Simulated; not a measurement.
The numbers below are computed, except where a source is named.
All-electron atom: the tellurium ion Te4+ in [Kr] 4d9 5s2 5d1 (not the ground configuration).

Code: a radial shooting solver on a logarithmic mesh with Libxc functionals. Model: scalar-relativistic Kohn-Sham, BLYP, spin-unpolarised, spherical densities, point nucleus.

Energy parts (Ry):
total: -13579.07272
kinetic: 14229.16818
electron-nucleus: -32657.26363
Hartree: 5197.59402
exchange-correlation: -348.57128

Orbitals (lengths in bohr, moments of r in powers of bohr; <r^-3> diverges for s and p1/2; r(90%) holds 90 % of the orbital's charge):
| orbital | occ. | eigenvalue (Ry) | <r^4> | <r> | <r^-3> | r(90%) |
|---|---|---|---|---|---|---|
| 1s | 2 | -2329.245 | 2.870e-06 | 0.02781 | - | 0.0500 |
| 2s | 2 | -360.7194 | 0.0004924 | 0.1198 | - | 0.185 |
| 2p | 6 | -324.2662 | 0.0003553 | 0.1047 | 5397 | 0.170 |
| 3s | 2 | -75.05084 | 0.02140 | 0.3221 | - | 0.473 |
| 3p | 6 | -63.20378 | 0.02252 | 0.3202 | 1021 | 0.481 |
| 3d | 10 | -45.29078 | 0.01989 | 0.2967 | 140.8 | 0.466 |
| 4s | 2 | -16.03863 | 0.6243 | 0.7598 | - | 1.10 |
| 4p | 6 | -12.33569 | 0.8573 | 0.8127 | 198.9 | 1.19 |
| 4d | 9 | -6.90579 | 1.764 | 0.9393 | 20.82 | 1.43 |
| 5s | 2 | -4.25966 | 19.10 | 1.808 | - | 2.58 |
| 5p | 0 | -3.33712 | 32.19 | 2.052 | 31.18 | 2.94 |
| 5d | 1 | -2.11363 | 95.99 | 2.681 | 2.701 | 3.88 |
| 6s | 0 | -1.85936 | 290.7 | 3.628 | - | 5.06 |

The highest occupied level is 5d at -28.757 eV. The configuration is held as typed, so some empty levels lie below it. Summed over all electrons, <r^2> = 32.57 bohr^2, which gives a Langevin (diamagnetic) susceptibility term of -25.8 x 10^-6 cm^3/mol. The density falls to 0.001 e/bohr^3 at r = 3.83 bohr.

The calculation behind this took 0.13 s of wall time on one thread (processor not recorded).
